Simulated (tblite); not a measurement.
Species: C4H6FO2S (doublet state).
Geometry (GFN2-xTB, Å), atoms numbered from 1 in this order:
```xyz
14
C4H6FO2S angstrom
C     -2.9787    0.0058   -0.0419
O     -1.7254    0.5990    0.2155
C     -0.6532   -0.1696    0.0477
C      0.6174    0.3120    0.2722
S      0.9280    1.8896    0.7698
O      1.6170   -0.5897    0.0606
C      2.9178   -0.1357    0.2790
F      3.7382   -1.1730    0.0135
H     -3.0491   -0.3298   -1.0807
H     -3.7243    0.7758    0.1447
H     -3.1554   -0.8450    0.6227
H     -0.7819   -1.1979   -0.2727
H      3.1774    0.6920   -0.3997
H      3.0715    0.1660    1.3271
```

Computed with GFN2-xTB (tblite): harmonic, unscaled wavenumbers at the GFN2-xTB geometry, gas phase. Against measured fundamentals such values can be off by several per cent, at times by over 20. One conformer, not necessarily the lowest. Open shells enter through the occupations alone, without spin polarisation, and single modes of such species can be off by tens of per cent.

Harmonic wavenumbers (cm⁻¹): 37.3, 51.2, 101.9, 103.0, 141.5, 181.7, 240.2, 324.1, 350.1, 419.2, 447.2, 631.9, 743.1, 744.3, 1007.5, 1054.2, 1069.8, 1094.6, 1112.0, 1119.5, 1174.2, 1199.1, 1234.7, 1246.1, 1316.5, 1398.3, 1444.2, 1453.9, 1455.7, 1494.2, 2868.1, 2888.1, 2949.2, 2961.1, 3027.8, 3044.4.

A = 3428, B = 830.2, C = 674.2 MHz; mass 137.007 u (most abundant isotopes); point group Cs, symmetry number 1; spin multiplicity 2.

Q: What is the zero-point energy?

A: ½Σν̃ = 21065 cm⁻¹ = 251.99 kJ/mol.

Q: Entropy at 200 K, 1 bar (ideal gas, RRHO, classical rotation)?

A: Translation 161.92, rotation 118.47, vibration 87.82, spin (R ln 2) 5.76: S = 374.0 J/(mol K).

Q: And Cp and H(200 K) − H(0)?

A: Cp = 111.35 J/(mol K), of which vibrations give 78.09 (their classical limit is 36 R = 299.3); H(200 K) − H(0) = 15.59 kJ/mol without the zero-point energy, 8.94 from vibrations.

Q: Which modes carry the vibrational entropy at 200 K?

A: 37.3 cm⁻¹: 19.28; 51.2 cm⁻¹: 16.67; 101.9 cm⁻¹: 11.08; 103.0 cm⁻¹: 10.99; 141.5 cm⁻¹: 8.52; 181.7 cm⁻¹: 6.66 J/(mol K); the other 30 give 14.63 together.

Q: What must be added to the electronic energy to get the Gibbs energy at 200 K and 1 bar?

A: ZPE + [H(200 K) − H(0)] − T·S = 251.99 + 15.59 − 74.80 = 192.78 kJ/mol.

Q: How do the functions run with temperature in this model?

A: 
| T (K) | S (J/(mol K)) | Cp (J/(mol K)) | H − H(0) (kJ/mol) | G − H(0) (kJ/mol) | ln q(vib) |
| --- | --- | --- | --- | --- | --- |
| 150 | 344.0 | 97.8 | 10.36 | -41.24 | 3.80 |
| 250 | 400.3 | 124.8 | 21.49 | -78.57 | 6.49 |
| 298.15 | 423.4 | 138.1 | 27.82 | -98.41 | 7.68 |
| 400 | 467.9 | 166.2 | 43.33 | -143.84 | 10.06 |
| 600 | 544.3 | 210.7 | 81.30 | -245.27 | 14.35 |
| 900 | 638.4 | 252.6 | 151.37 | -423.20 | 20.12 |

q(vib) and H(0) count from the zero-point level.

Hindered rotation and anharmonicity are outside this model. Other conformers, if any are populated, would add a mixing term that is left out.

Time and hardware: the GFN2-xTB harmonic vibrations run behind this (14 atoms in its input) took 0.44 s (wall time) on one thread of Arm Neoverse V1. The host was shared with other jobs.
